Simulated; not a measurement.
Reactions of `FCOCS`.

Calculated with an electronic-structure code (gas phase, PBE0-D4/def2-TZVP geometries, no zero-point term in ΔE). CCSD(T)/CBS adds triple-zeta CCSD(T) − MP2 to the extrapolated MP2 energy (def2 sets, frozen cores). This one scheme is used for every species. DFT in def2-TZVPP. For Br outer-core shells are correlated without core-valence functions, which leaves a few kJ/mol of doubt a bond. Scalar relativity is left out up to krypton. Each species was taken in one conformer, which may not be the lowest.

```json
{"reaction": "`FCOCS` + `C=C` → `C=CCOCF` + H₂S", "r2SCAN-D4 (kcal/mol)": "-5.7", "PBE-D4 (kcal/mol)": "-5.2", "ωB97M-V (kcal/mol)": "-5.7", "CCSD(T)/CBS(def2) (kcal/mol)": "-5.9"}
{"reaction": "`FCOCS` + `FBS` → `FBSCF` + `OCS`", "r2SCAN-D4 (kcal/mol)": "3.4", "PBE-D4 (kcal/mol)": "2.3", "ωB97M-V (kcal/mol)": "3.5", "CCSD(T)/CBS(def2) (kcal/mol)": "2.8"}
{"reaction": "`FCOCS` + `O[SiH2]S` → `SCO[SiH2]S` + `OCF`", "r2SCAN-D4 (kcal/mol)": "1.1", "PBE-D4 (kcal/mol)": "0.2", "ωB97M-V (kcal/mol)": "1.1", "CCSD(T)/CBS(def2) (kcal/mol)": "1.1"}
{"reaction": "`FCOCS` + NH₃ → `NCS` + `OCF`", "r2SCAN-D4 (kcal/mol)": "0.9", "PBE-D4 (kcal/mol)": "0.1", "ωB97M-V (kcal/mol)": "0.5", "CCSD(T)/CBS(def2) (kcal/mol)": "0.3"}
{"reaction": "`FCOCS` + HBr → `FCBr` + `OCS`", "r2SCAN-D4 (kcal/mol)": "5.2", "PBE-D4 (kcal/mol)": "4.0", "ωB97M-V (kcal/mol)": "5.6", "CCSD(T)/CBS(def2) (kcal/mol)": "4.9"}
```

Largest T1 diagnostic: 0.014, for `FBS`.

Wall times of runs on species here (2 to 13 atoms): PBE0-D4/def2-TZVPP single point (14 runs), 0.25 to 4.8 s each; PBE0-D4/def2-TZVP vibrational analysis (12 runs), 2.9 s to 2.3 min each. They ran on 2 to 4 threads of various AMD EPYC, Arm Neoverse and Intel Xeon processors (where recorded). Some hosts were shared with other jobs. The program was a development build.
